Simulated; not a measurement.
The numbers below are computed, except where a source is named.
Species: Cn0.75+. Configuration: [Hg] 5f14 6p5.25 6d10 7s2 (fractional occupations, a model configuration). Code: a radial shooting solver on a logarithmic mesh with Libxc functionals. Model: Dirac Kohn-Sham, PBE, spin-unpolarised, spherical densities, finite nucleus; open shells are shared between the two j in proportion to 2j + 1; Fermi nuclear charge, rms radius 6.07 fm (estimated from 0.836 A^(1/3) + 0.57 fm).

Unscreened Slater integrals over Kohn-Sham orbitals (eV). Large and small components are both included.

\begin{tabular}{lr}
integral & value \\ \hline
F0(6d5/2,6d5/2) & 14.225 \\
F2(6d5/2,6d5/2) & 7.5071 \\
F4(6d5/2,6d5/2) & 5.0107 \\
F0(6d5/2,7s1/2) & 11.790 \\
G2(6d5/2,7s1/2) & 4.3311 \\
F0(6d5/2,6d3/2) & 14.745 \\
F2(6d5/2,6d3/2) & 7.7690 \\
G2(6d5/2,6d3/2) & 7.7225 \\
G4(6d5/2,6d3/2) & 5.1679 \\
F0(6d5/2,6p3/2) & 16.328 \\
F2(6d5/2,6p3/2) & 8.0679 \\
G1(6d5/2,6p3/2) & 9.2736 \\
G3(6d5/2,6p3/2) & 5.8232 \\
F0(7s1/2,7s1/2) & 10.523 \\
F0(7s1/2,6d3/2) & 12.040 \\
G2(7s1/2,6d3/2) & 3.8255 \\
F0(7s1/2,6p3/2) & 12.719 \\
G1(7s1/2,6p3/2) & 1.8675 \\
F0(6d3/2,6d3/2) & 15.334 \\
F2(6d3/2,6d3/2) & 8.1331 \\
F0(6d3/2,6p3/2) & 17.171 \\
F2(6d3/2,6p3/2) & 8.7967 \\
G1(6d3/2,6p3/2) & 10.627 \\
G3(6d3/2,6p3/2) & 6.6647 \\
F0(6p3/2,6p3/2) & 20.006 \\
F2(6p3/2,6p3/2) & 10.958 \\
\end{tabular}

Timing: the calculation behind this took 0.21 s of wall time on one thread (processor not recorded).
